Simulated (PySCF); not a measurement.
# [La(C4H4)2]− at several levels of theory

Computed with PySCF 2.14.0 (density fitting, no spin-orbit coupling) at the geometry relaxed with TPSS:

```xyz
17
[La(C4H4)2]− (singlet)
La    0.0000    0.0000    0.0000
C     1.0003    0.2683    2.5344
C    -0.2683    1.0003    2.5344
C    -1.0003   -0.2683    2.5344
C     0.2683   -1.0003    2.5344
H     2.0427    0.5481    2.7285
H    -0.5481    2.0427    2.7285
H    -2.0427   -0.5481    2.7285
H     0.5481   -2.0427    2.7285
C     1.0003   -0.2683   -2.5344
C    -0.2683   -1.0003   -2.5344
C    -1.0003    0.2683   -2.5344
C     0.2683    1.0003   -2.5344
H     2.0427   -0.5481   -2.7285
H    -0.5481   -2.0427   -2.7285
H    -2.0427    0.5481   -2.7285
H     0.5481    2.0427   -2.7285
```

```csv
level,basis,state,HOMO (eV),gap (eV),charge on La1 (e),population of f-type functions on La1 (polarisation alone where 4f lies in the core),dipole about the centre of mass (D),largest force component (eV/Å)
TPSS,"La lcecp-1-SVP with ECP46, C def2-SVP, H def2-SVP",singlet,0.98,1.03,0.60,0.05,0.00,0.00
r2SCAN,the same,singlet,0.80,1.17,0.67,0.05,0.00,0.14
B3LYP,the same,singlet,0.28,1.84,0.55,0.05,0.00,0.12
BP86,the same,singlet,0.82,0.83,0.47,0.05,0.00,0.17
PBE0,the same,singlet,0.08,2.28,0.69,0.05,0.00,0.39
```

In the lcecp rows the 4f levels are missing from HOMO and gap, and the state counts the valence alone.

Charges are Mulliken's, which hang on the basis. The relaxation used the grid (50, 194), these runs (75, 302) or, all-electron (x2c bases, spin-free X2C Hamiltonian), (99, 590).

Problem. What does TPSS with La lcecp-1-TZVP with ECP46, C def2-TZVP, H def2-TZVP give here?

Solution. state singlet, HOMO (eV) 0.85, gap (eV) 1.06, charge on La1 (e) 1.19, population of f-type functions on La1 (polarisation alone where 4f lies in the core) 0.07, dipole about the centre of mass (D) 0.00, largest force component (eV/Å) 0.32. Time: 40 s on 4 threads of AMD EPYC 9R45 96-Core Processor (Zen 5), with other jobs on the host, from free ions and atoms.

In the first row's basis the gap widens with exact exchange: 0.8 to 1.2 eV for BP86, TPSS, r2SCAN (none); 1.8 to 2.3 eV for B3LYP, PBE0 (a fixed share).

No frequency check is given that shows the relaxed geometry to be a minimum.

Small gap, closed shell not tested for a spin-broken solution: B3LYP, BP86.

The highest filled level of some runs lies above zero, as often for anions with such functionals and bases.
